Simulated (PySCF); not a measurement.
## A single-point calculation

[Ce(MeOH)2]3+ (singlet in the valence; each metal's 4f electrons, 1 of them, lie in its core potential, out of spins and levels). PySCF 2.14.0, RKS TPSS, Ce lcecp-1-SVP with ECP47, O def2-SVP, H def2-SVP, C def2-SVP; non-relativistic Hamiltonian with scalar-relativistic core potentials where named; density fitting; no spin-orbit coupling. The geometry is an unrelaxed template.

```python
mol = gto.M(atom='''
Ce     0.00000     0.00000     0.00000
O      0.00000     0.00000     2.54750
H     -0.40000    -0.69280     3.09750
C      0.57500     0.99590     3.39750
H      1.33690     0.53560     4.02650
H      1.02860     1.78160     2.79330
H     -0.20460     1.42560     4.02650
O      0.00000     0.00000    -2.54750
H     -0.40000     0.69280    -3.09750
C      0.57500    -0.99590    -3.39750
H      1.33690    -0.53560    -4.02650
H      1.02860    -1.78160    -2.79330
H     -0.20460    -1.42560    -4.02650''',
    basis={'Ce': 'lcecp-1-SVP', 'O': 'def2-SVP', 'H': 'def2-SVP', 'C': 'def2-SVP'},
    ecp={'Ce': 'lcecp-1-SVP'},
    charge=3, spin=0)
mf = dft.RKS(mol, xc='TPSS')
mf.grids.atom_grid = (50, 194)  # f atoms: unpruned, at least (60, 302)
mf = mf.density_fit()  # fitting sets: Ce AutoAux, O def2-universal-JKFIT, H def2-universal-JKFIT, C def2-universal-JKFIT
mf.conv_tol = 1e-08; mf.max_cycle = 55
mf.kernel(dm0)  # dm0: free metal ions and neutral atoms
```

Run from Python with OMP_NUM_THREADS=2; the lines above give its settings. Where DIIS fails, smearing, a level shift and second-order steps follow.
It took 8.5 s on 2 threads of Arm Neoverse V2, with other jobs on the host, peak memory 0.86 GiB.

Q: Where do the frontier levels lie, over both spins?

A: HOMO -20.28 eV, LUMO -18.39 eV. The 4f levels lie in the core potential and are missing.

Q: What does the SCF print?

A: 
```
init E= -255.04103132793
cycle= 1 E= -260.894339042169  delta_E= -5.85  |g|= 2.71  |ddm|= 3.48
cycle= 2 E= -240.372562876372  delta_E= 20.5  |g|= 5.84  |ddm|= 9.07
cycle= 3 E= -262.147570586131  delta_E= -21.8  |g|=  0.9  |ddm|= 8.97
cycle= 4 E= -262.402701688969  delta_E= -0.255  |g|= 0.33  |ddm|=  1.6
...
cycle= 10 E= -262.427053781947  delta_E= -1.77e-08  |g|= 1.83e-05  |ddm|= 0.000341
cycle= 11 E= -262.427053782052  delta_E= -1.05e-10  |g|= 2.11e-06  |ddm|= 2.58e-05
Extra cycle  E= -262.427053782052  delta_E= 1.14e-13  |g|= 2.6e-06  |ddm|= 3.17e-06
converged SCF energy = -262.427053782052
```

Q: What are the Mulliken charges and spins?

A: 
```tsv
atom	charge (e)	spin (e)
Ce1	2.166	0.000
O2	-0.392	0.000
H3	0.314	0.000
C4	0.075	0.000
H5	0.162	0.000
H6	0.095	0.000
H7	0.163	0.000
O8	-0.392	0.000
H9	0.314	0.000
C10	0.075	0.000
H11	0.162	0.000
H12	0.095	0.000
H13	0.163	0.000
```
The spin of the 4f electrons in the core isn't counted.

An lcecp potential fixes the number of 4f electrons, so in runs with it no electron can move into or out of that shell.
